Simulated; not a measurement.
Species: Po+. Configuration: [Hg] 6p3. Method: scalar-relativistic Kohn-Sham, r2SCAN, spin-polarised, spherical densities, finite nucleus; open shells are filled with parallel spins first (spin-orbit coupling, left out, can overturn this in heavy ions); meta-GGA in the generalised Kohn-Sham scheme; Fermi nuclear charge, rms radius 5.5628 fm; computed with a radial shooting solver on a logarithmic mesh with Libxc functionals.

Radial electron density D(r) = 4 pi r^2 rho(r):

| r (bohr) | D(r) (e/bohr) | spin D(r) |
|---|---|---|
| 0.001491 | 24.09 | -0.000232 |
| 0.002004 | 35.25 | -0.000318 |
| 0.002716 | 50.48 | -0.000398 |
| 0.003681 | 69.25 | -0.000399 |
| 0.004989 | 89.68 | -0.000142 |
| 0.006761 | 107.7 | 0.000764 |
| 0.009163 | 117.6 | 0.00307 |
| 0.01242 | 115.8 | 0.00792 |
| 0.01683 | 106.9 | 0.0164 |
| 0.02263 | 106.5 | 0.0272 |
| 0.03067 | 127.5 | 0.0347 |
| 0.04156 | 155.9 | 0.0265 |
| 0.05633 | 154.8 | 0.00165 |
| 0.07634 | 129.0 | -0.00366 |
| 0.1035 | 135.1 | 0.0411 |
| 0.1402 | 150.5 | 0.0508 |
| 0.19 | 109.1 | -0.00428 |
| 0.2555 | 87.70 | 0.0660 |
| 0.3463 | 103.3 | 0.0883 |
| 0.4693 | 69.02 | -0.00555 |
| 0.636 | 34.29 | 0.248 |
| 0.8619 | 26.61 | 0.168 |
| 1.168 | 16.29 | -0.0735 |
| 1.583 | 7.369 | 0.750 |
| 2.146 | 3.660 | 1.58 |
| 2.885 | 1.656 | 1.18 |
| 3.91 | 0.4285 | 0.375 |
| 5.299 | 0.04794 | 0.0457 |
| 7.181 | 0.001806 | 0.00178 |

D(r) has 4 maxima, at r = 0.0102, 0.0480, 0.134, 0.341 bohr, and minima at 0.0199, 0.0854, 0.242 bohr, inside which lie 1.87, 10.96, 30.10 electrons.

Timing: the calculation behind this took 0.27 s on one thread (processor not recorded).
